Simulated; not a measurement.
Values are calculated unless marked as measured or tabulated.
Pu LXVIII, configuration [Ar] 3d9 (the NIST ground configuration).

Level of theory: scalar-relativistic Kohn-Sham, r2SCAN, spin-polarised, spherical densities, finite nucleus; open shells are filled with parallel spins first (spin-orbit coupling, left out, can overturn this in heavy ions); meta-GGA in the generalised Kohn-Sham scheme; Fermi nuclear charge, rms radius 5.8948 fm (a radial shooting solver on a logarithmic mesh with Libxc functionals).

Energy parts (Ry):
total: -50608.2324
kinetic: 61303.3082
electron-nucleus: -118346.9170
Hartree: 7069.4953
exchange-correlation: -634.1190

Orbitals (lengths in bohr, moments of r in powers of bohr):
orbital	occ.	eigenvalue (Ry)	<r>	<r^4>	<r^2>	<1/r>
1s up	1	-9325.089	0.01322	1.747e-07	0.0002463	127.5
1s down	1	-9325.089	0.01322	1.747e-07	0.0002463	127.5
2s up	1	-2025.452	0.05532	0.00002333	0.003646	30.17
2s down	1	-2024.909	0.05531	0.00002331	0.003645	30.18
2p up	3	-1728.686	0.05179	0.00002156	0.003288	24.91
2p down	3	-1728.224	0.05178	0.00002154	0.003287	24.91
3s up	1	-739.4936	0.1398	0.0007430	0.02234	11.39
3s down	1	-738.8869	0.1398	0.0007440	0.02236	11.38
3p up	3	-655.7928	0.1431	0.0008631	0.02371	9.932
3p down	3	-655.1976	0.1432	0.0008646	0.02373	9.925
3d up	5	-589.8214	0.1293	0.0006322	0.01938	9.184
3d down	4	-589.0466	0.1294	0.0006340	0.01940	9.180
4s up	0	-371.2336	0.2723	0.009644	0.08352	5.695
4s down	0	-370.9606	0.2724	0.009666	0.08361	5.691
4p up	0	-339.1809	0.2836	0.01163	0.09122	5.129
4p down	0	-338.9244	0.2838	0.01166	0.09133	5.125

The highest occupied level is 3d down at -8014.4 eV. The electron density at the nucleus is 7.956e+06 e/bohr^3 (large components only). Summed over all electrons, <r^2> = 0.3890 bohr^2, which gives a Langevin (diamagnetic) susceptibility term of -0.308 x 10^-6 cm^3/mol. Spin moment in Bohr magnetons: 1. For comparison, the ionisation energy in NIST's Atomic Spectra Database is 7990 eV (theoretical). In exact Kohn-Sham theory the highest level is minus the ionisation energy; the functional's error, spin-orbit coupling or QED terms that a run lacks, the filling of open shells and the uncertainty of a tabulated value can all part the two. The density falls to 0.001 e/bohr^3 at r = 0.49 bohr.

Time and hardware: the calculation behind this took 0.15 s on one thread (processor not recorded).
